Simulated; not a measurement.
Computed with an electronic-structure code on PBE0-D4/def2-TZVP structures; ΔE is electronic, products minus reactants. CCSD(T)/CBS is the MP2 limit (def2-TZVPP, def2-QZVPP) plus CCSD(T) − MP2 in def2-TZVPP, frozen cores. DFT in def2-TZVPP. def2 core potentials past Kr. For I, In outer-core shells are correlated without core-valence functions, which leaves a few kJ/mol of doubt a bond. One conformer a species, not always the lowest.

Reaction (substitution at a C–N bond): `CC(C)[NH][InH][Cl]` + HI → `CC(C)I` + `[NH2][InH][Cl]`

`CC(C)[NH][InH][Cl]`:

```xyz
15

C     1.388    0.510   -0.149
C     0.381   -0.606   -0.337
C     0.426   -1.582    0.831
N    -0.948   -0.066   -0.528
In   -1.628    1.795   -0.336
Cl   -3.955    1.670   -0.601
H     1.384    1.197   -1.000
H     2.399    0.112   -0.047
H     1.165    1.082    0.760
H     0.672   -1.159   -1.245
H    -0.305   -2.383    0.698
H     0.191   -1.064    1.766
H     1.414   -2.041    0.926
H    -1.656   -0.777   -0.638
H    -0.925    3.313   -0.099
```

HI:

```xyz
2

I     0.331    0.721    0.134
H    -0.331   -0.721   -0.134
```

`CC(C)I`:

Cartesian coordinates in Å:
```
C -0.248 0.395 1.211
C 0.219 0.444 -0.224
C 0.233 -0.906 -0.900
I -1.044 1.804 -1.350
H -0.242 1.381 1.675
H -1.259 -0.013 1.282
H 0.421 -0.258 1.783
H 1.195 0.924 -0.297
H -0.762 -1.357 -0.899
H 0.579 -0.841 -1.931
H 0.908 -1.573 -0.352
```

`[NH2][InH][Cl]`:

Cartesian coordinates in Å:
```
N 0.274 0.862 -0.723
In 0.084 -0.585 0.637
Cl -2.187 -0.933 1.077
H 1.124 0.981 -1.251
H -0.531 1.114 -1.274
H 1.236 -1.439 1.536
```

```csv
level,ΔE (kcal/mol),difference from CCSD(T)/CBS
PBE-D4,-6.5,0.5
ωB97X-V,-5.4,1.6
PBE,-7.2,-0.2
r2SCAN,-6.7,0.3
HF/def2-TZVPP,-6.7,0.3
CCSD/def2-TZVPP,-5.3,1.7
CCSD(T)/def2-TZVPP,-5.5,1.5
SCS-MP2/def2-QZVPP,-7.9,-0.9
HF/CBS(def2),-6.8,0.2
MP2/CBS(def2),-8.8,-1.8
CCSD(T)/CBS,-7.0,0
```

Largest T1 diagnostic among the species: 0.014.

The D4 term adds +1.0 kcal/mol with B3LYP and +0.7 kcal/mol with PBE0; it sums over pairs of atoms, weighted by their polarisabilities, and B3LYP, whose exchange is more repulsive, gets the larger term.

B3LYP here is the variant with VWN-RPA as its local correlation; programs differ in this.

CCSD(T)/CBS has its own doubt, a few kJ/mol and more with outer-core shells, so smaller differences from it don't rank the levels.

Wall times of runs on species here (2 to 15 atoms): CCSD(T)/def2-QZVPP single point, 2.6 s on 2 threads; PBE0-D4/def2-TZVPP single point (4 runs), 0.35 to 12 s each on 2 to 4 threads, plus one NVIDIA H100 GPU for one of the runs; PBE0-D4/def2-TZVP relaxation (4 runs), 2 to 61 s each on 2 to 4 threads, plus one NVIDIA H100 GPU for one of the runs; PBE0-D4/def2-TZVP vibrational analysis (3 runs), 3.6 s to 2.1 min each on 2 to 4 threads. They ran on AMD EPYC 7R13 or Arm Neoverse V2 (where recorded). Some hosts and some GPUs were shared with other jobs. The program was a development build.
